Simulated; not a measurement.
The astatine ion At77+, configuration [He] 2s2 2p4. Method: non-relativistic Kohn-Sham, TPSS, spin-polarised, spherical densities, point nucleus; open shells are filled with parallel spins first (spin-orbit coupling, left out, can overturn this in heavy ions); meta-GGA in the generalised Kohn-Sham scheme; relativity is left out, which matters for an element this heavy; computed with a radial shooting solver on a logarithmic mesh with Libxc functionals.

Normalised radial functions P(r) = r R(r), r in bohr:

```
   r/bohr * 2p down (the largest magnitude, 3.98, reaches the edge; | marks zero)
0.0006522 *
0.0007179 *
0.0007903 *
0.0008699 *
0.0009576 *
 0.001054 *
  0.00116 *
 0.001277 *
 0.001406 *
 0.001547 *
  0.00169 *
  0.00186 |*
 0.002048 |*
 0.002254 |*
 0.002481 |*
 0.002731 |*
 0.003006 |*
 0.003309 | *
 0.003642 | *
 0.004009 | *
 0.004413 |  *
 0.004858 |  *
 0.005348 |   *
 0.005886 |    *
 0.006479 |     *
 0.007132 |      *
 0.007851 |       *
 0.008642 |        *
 0.009513 |          *
  0.01047 |           *
  0.01153 |             *
  0.01259 |               *
  0.01385 |                  *
  0.01525 |                     *
  0.01679 |                       *
  0.01848 |                           *
  0.02034 |                              *
  0.02239 |                                 *
  0.02465 |                                     *
  0.02713 |                                        *
  0.02986 |                                            *
  0.03287 |                                               *
  0.03618 |                                                  *
  0.03983 |                                                    *
  0.04384 |                                                     *
  0.04826 |                                                      *
  0.05312 |                                                      *
  0.05848 |                                                    *
  0.06437 |                                                  *
  0.07085 |                                              *
  0.07799 |                                          *
  0.08585 |                                     *
  0.09375 |                                *
   0.1032 |                          *
   0.1136 |                     *
    0.125 |               *
   0.1376 |           *
   0.1515 |       *
   0.1668 |    *
   0.1836 |  *
   0.2021 | *
   0.2224 |*
   0.2448 |*
```

2p down: eigenvalue -21445 eV, 0 radial nodes, <r> = 0.0614 bohr, 90 % of the charge inside 0.0986 bohr.

The calculation behind this needed 0.06 s of wall time on one thread (processor not recorded).
